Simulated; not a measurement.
Input (r2SCAN/def2-TZVPD):

Input:
```yaml
crystal:
  periodic: [false, false, false]
  atoms:
    - {symbol: Ga, position_ang: [0.06898587, 0.01230400, 0.02072653]}
    - {symbol: H, position_ang: [-0.86655961, -1.41500440, -0.26921292]}
    - {symbol: H, position_ang: [-1.27200235, 1.03358047, -0.37330959]}
basis:
  gaussian:
    orbitals: def2-TZVPD
hamiltonian:
  xc: {name: r2SCAN}
total_charge: -1
output: {forces: true}
```

Output:

```
Functional definition: r2SCAN
integrals: 0.01 GiB planned
478 factors; their error is unknown
mean field: 0.14 GiB planned
mean field evaluation 1: about -52408.2290 eV, gradient 3.4e1 eV
mean field evaluation 2: about -52406.9921 eV, gradient 5.4e1 eV
mean field evaluation 4: about -52409.4048 eV, gradient 3.0e-1 eV
mean field evaluation 8: about -52409.3820 eV, gradient 2.6e-2 eV
mean field -52409.38202411 eV, -1926.0092650310 hartree, gradient 1.5e-5 eV, S^2 0.000000; 0 other end points of the search recorded, 0 dependent functions left out
the calculation of the forces begins
reference -52409.38203670 eV, -1926.0092654937 hartree; 17, 17 occupied and 55, 55 virtual orbitals, 478 factors
Total energy: -52409.38203670 eV, -1926.0092654937 hartree
Atom 0 at     0.068986     0.012304     0.020727 Å, force    -0.250957    -0.044759    -0.075399 eV/Å
Atom 1 at    -0.866560    -1.415004    -0.269213 Å, force     0.102937     0.158514     0.031912 eV/Å
Atom 2 at    -1.272002     1.033580    -0.373310 Å, force     0.148020    -0.113755     0.043487 eV/Å
Dipole moment:     0.137752     0.024569     0.041387 e Å
```
